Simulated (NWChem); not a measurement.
|  | SMILES | formula | geometry optimised at |
|---|---|---|---|
| A | [CH3][Ge]([F])([F])[F] | CH3F3Ge | PBE0/def2-SVP |
| B | [CH3][Zr]([F])([F])[F] | CH3F3Zr | PBE0/def2-SVP |
| C | [F][Ti]([F])([CH3])[F] | CH3F3Ti | PBE0/def2-SVP |
| D | CC(F)(F)F | C2H3F3 | PBE0/def2-SVP |

**Question.** Rank by static isotropic polarisability, lowest first, as NWChem gives it at PBE/def2-SVPD; def2 core potentials past Kr.

**Answer.** D (30.9 bohr³), A (42.1 bohr³), C (50.0 bohr³), B (54.8 bohr³)
